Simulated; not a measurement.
`[NH2][Zn][AlH][F]` → Al• + F• + 3 H• + N• + Zn (atom)  (atomization)

Calculated with an electronic-structure code (gas phase, PBE0-D4/def2-TZVP geometries, no zero-point term in ΔE). CCSD(T)/CBS adds triple-zeta CCSD(T) − MP2 to the extrapolated MP2 energy (def2 sets, frozen cores). This one scheme is used for every species, atoms too. Functionals use def2-TZVPP. No spin–orbit coupling; open shells (•) take unrestricted orbitals. Spin–orbit coupling would lower the free atoms: a little for Al, F. Scalar relativity is left out up to krypton. One conformer a species, not always the lowest.

```tsv
species	r2SCANh energy (Eh)
`[NH2][Zn][AlH][F]`	-2178.24517
Al•	-242.32957
F•	-99.72490
H•	-0.49990
N•	-54.58116
Zn (atom)	-1779.35851
```

Work out ΔE.

ΔE = 3 × (-0.49990) + (-242.32957) + (-99.72490) + (-54.58116) + (-1779.35851) − (-2178.24517) = 0.75133 Eh = +1972.6 kJ/mol. CCSD(T)/CBS gives +1998.0 kJ/mol.

Largest T1 diagnostic among the species: 0.018.

The D4 term adds +15.8 kJ/mol with B3LYP and +8.3 kJ/mol with PBE0; it sums over pairs of atoms, weighted by their polarisabilities, and B3LYP, whose exchange is more repulsive, gets the larger term. From r2SCAN to r2SCAN0 (25 % exact exchange), in def2-TZVPP and without D4, ΔE moves by −51.6 kJ/mol: exact exchange takes away binding that semilocal exchange gives to molecules. In def2-TZVPP, CCSD(T) changes the Hartree–Fock value by +565.9 kJ/mol (the triples alone add +33.3 kJ/mol) and MP2 by +623.2 kJ/mol; breaking electron pairs costs correlation energy, which Hartree–Fock lacks.

B3LYP here is the variant with VWN-RPA as its local correlation; programs differ in this.

For atomizations the MP2-based limit and the directly extrapolated one differ by several kJ/mol either way, and by 10 to 25 for some Ge, Se and Sn compounds, so smaller differences from it don't rank the levels.

Wall-clock times of runs on species here (7 atoms): PBE0-D4/def2-TZVPP single point, 5.5 s; PBE0-D4/def2-TZVP relaxation, 1.7 min; PBE0-D4/def2-TZVP vibrational analysis, 2.5 min. They ran on 2 threads of Arm Neoverse V1. The hosts were shared, and the program was a development build.
